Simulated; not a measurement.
System: BSiH4, charge 0, doublet. BSiH4 (SMILES B[SiH2], doublet).
B3LYP-D3(BJ)/def2-TZVP minimum from the program:
```xyz
6

B     -0.7753    -1.0677     0.3304
H     -0.3497    -1.9010     1.0648
H     -1.8734    -1.1604    -0.1174
Si     0.3212     0.4423    -0.1369
H     -0.0948     1.5399    -1.0374
H      1.6984     0.6683     0.3540
```
Charge 0, spin multiplicity 2.

Atomisation energy term by term, kcal/mol (programs: the program). Open shells are spin-unrestricted; no spin-orbit coupling. Cores are frozen in correlated methods. Rows without X2C or -DK are non-relativistic. CBS(X,Y): correlation extrapolated as X^-3, Hartree-Fock from the larger set. A bracket is a step between two methods taken in the basis named. 'core' is core correlation in cc-pwCVTZ (1s frozen past Ne), 'X2C' scalar relativity in cc-pVTZ-DK, both at CCSD(T). Where a partner has so few electrons that a lower coupled-cluster level is exact, that level stands in.

| term | basis | kcal/mol |
|---|---|---|
| Hartree-Fock | cc-pV(Q+d)Z | 321.76 |
| CCSD correlation | CBS(cc-pV(T+d)Z,cc-pV(Q+d)Z) | 79.20 |
| (T) | CBS(cc-pV(T+d)Z,cc-pV(Q+d)Z) | 3.25 |
| CCSDT(Q) - CCSD(T) | cc-pV(T+d)Z | 0.25 |
| core correlation | cc-pwCVTZ | 0.96 |
| scalar relativity | X2C, cc-pVTZ-DK | -0.60 |
| minus zero-point energy | B3LYP-D3(BJ)/def2-TZVP, harmonic | -21.96 |
| sum: D0 |  | 382.9 |

The step beyond CCSD(T) by other levels: CCSDT(Q) in cc-pV(D+d)Z 0.34 kcal/mol.
